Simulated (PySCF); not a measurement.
## Steps of a relaxation of [Gd(mal)2]+

[Gd(mal)2]+ (singlet in the valence; each metal's 4f electrons, 7 of them, lie in its core potential, out of spins and levels). PySCF 2.14.0, RKS r2SCAN, Gd lcecp-1-SVP with ECP53, O def2-SVP, C def2-SVP, H def2-SVP; non-relativistic Hamiltonian with scalar-relativistic core potentials where named; density fitting; no spin-orbit coupling. Origin of the start: template. Columns: position (Å) and force (eV/Å). Energies are counted from the last step; some of the 9 steps are shown. Forces carry noise of the integration grid, about 0.01 to 0.03 eV/Å.

Run from Python with OMP_NUM_THREADS=4. Where DIIS fails, smearing, a level shift and second-order steps follow.
It took 3.5 min on 4 threads of Arm Neoverse V1, on a shared host, from the converged density of the start.

```xyz
17
step 0  E = 1.450 eV
Gd    0.0000    0.0000    0.0000     0.00    0.00    0.00
O     0.9899    0.9899    2.0380    -0.45   -0.45   -2.28
O    -0.9899   -0.9899    2.0380     0.45    0.45   -2.28
C     0.8768    0.8768    3.2980    -0.30   -0.30    0.28
C    -0.8768   -0.8768    3.2980     0.30    0.30    0.28
C     0.0000    0.0000    3.9580     0.00    0.00   -0.30
H     1.5344    1.5344    3.8980    -0.05   -0.05    0.07
H    -1.5344   -1.5344    3.8980     0.05    0.05    0.07
H     0.0000    0.0000    5.0380     0.00    0.00    0.45
O     0.9899   -0.9899   -2.0380    -0.45    0.45    2.28
O    -0.9899    0.9899   -2.0380     0.45   -0.45    2.28
C     0.8768   -0.8768   -3.2980    -0.30    0.30   -0.28
C    -0.8768    0.8768   -3.2980     0.30   -0.30   -0.28
C     0.0000    0.0000   -3.9580     0.00    0.00    0.30
H     1.5344   -1.5344   -3.8980    -0.05    0.05   -0.07
H    -1.5344    1.5344   -3.8980     0.05   -0.05   -0.07
H     0.0000    0.0000   -5.0380     0.00    0.00   -0.45
```

```xyz
17
step 3  E = 0.109 eV
Gd    0.0000    0.0000    0.0000     0.00    0.00    0.00
O     0.9396    0.9396    1.7926     0.18    0.18    0.36
O    -0.9396   -0.9396    1.7926    -0.18   -0.18    0.36
C     0.8610    0.8610    3.0775     0.05    0.05   -0.19
C    -0.8610   -0.8610    3.0775    -0.05   -0.05   -0.19
C     0.0000    0.0000    3.7703     0.00    0.00   -0.15
H     1.5214    1.5214    3.6737     0.00    0.00   -0.22
H    -1.5214   -1.5214    3.6737     0.00    0.00   -0.22
H     0.0000    0.0000    4.8699     0.00    0.00   -0.30
O     0.9396   -0.9396   -1.7926     0.18   -0.18   -0.36
O    -0.9396    0.9396   -1.7926    -0.18    0.18   -0.36
C     0.8610   -0.8610   -3.0775     0.05   -0.05    0.19
C    -0.8610    0.8610   -3.0775    -0.05    0.05    0.19
C     0.0000    0.0000   -3.7703     0.00    0.00    0.15
H     1.5214   -1.5214   -3.6737     0.00    0.00    0.22
H    -1.5214    1.5214   -3.6737     0.00    0.00    0.22
H     0.0000    0.0000   -4.8699     0.00    0.00    0.30
```

```xyz
17
step 5  E = 0.014 eV
Gd    0.0000    0.0000    0.0000     0.00    0.00    0.00
O     0.9662    0.9662    1.7485     0.09    0.09   -0.10
O    -0.9662   -0.9662    1.7485    -0.09   -0.08   -0.10
C     0.8698    0.8698    3.0227    -0.03   -0.03    0.03
C    -0.8698   -0.8698    3.0227     0.03    0.03    0.03
C     0.0000    0.0000    3.6941     0.00    0.00   -0.06
H     1.5309    1.5309    3.6091     0.00    0.00    0.06
H    -1.5309   -1.5309    3.6091     0.01    0.01    0.06
H     0.0000    0.0000    4.7841     0.00    0.00    0.05
O     0.9662   -0.9662   -1.7485     0.09   -0.09    0.10
O    -0.9662    0.9662   -1.7485    -0.08    0.08    0.10
C     0.8698   -0.8698   -3.0227    -0.03    0.03   -0.03
C    -0.8698    0.8698   -3.0227     0.03   -0.03   -0.03
C     0.0000    0.0000   -3.6941     0.00    0.00    0.06
H     1.5309   -1.5309   -3.6091     0.00    0.00   -0.06
H    -1.5309    1.5309   -3.6091     0.01   -0.01   -0.06
H     0.0000    0.0000   -4.7841     0.00    0.00   -0.05
```

**Question.** Where does the relaxation end?

**Answer.** It converges at step 8 in D2d:
```xyz
17
step 8  E = 0
Gd    0.0000    0.0000    0.0000
O     0.9824    0.9824    1.7336
O    -0.9824   -0.9824    1.7336
C     0.8728    0.8728    3.0074
C    -0.8728   -0.8728    3.0074
C     0.0000    0.0000    3.6702
H     1.5268    1.5268    3.6108
H    -1.5268   -1.5268    3.6108
H     0.0000    0.0000    4.7618
O     0.9824   -0.9824   -1.7336
O    -0.9824    0.9824   -1.7336
C     0.8728   -0.8728   -3.0074
C    -0.8728    0.8728   -3.0074
C     0.0000    0.0000   -3.6702
H     1.5268   -1.5268   -3.6108
H    -1.5268    1.5268   -3.6108
H     0.0000    0.0000   -4.7618
```

**Question.** How did the contacts change?

**Answer.** 
| contact | start (Å) | end (Å) |
| --- | --- | --- |
| Gd1–O2 (mal) | 2.472 | 2.222 |
| Gd1–O10 (mal) | 2.472 | 2.222 |


No frequency check is given that shows the relaxed geometry to be a minimum. An lcecp potential fixes the number of 4f electrons, so in runs with it no electron can move into or out of that shell.
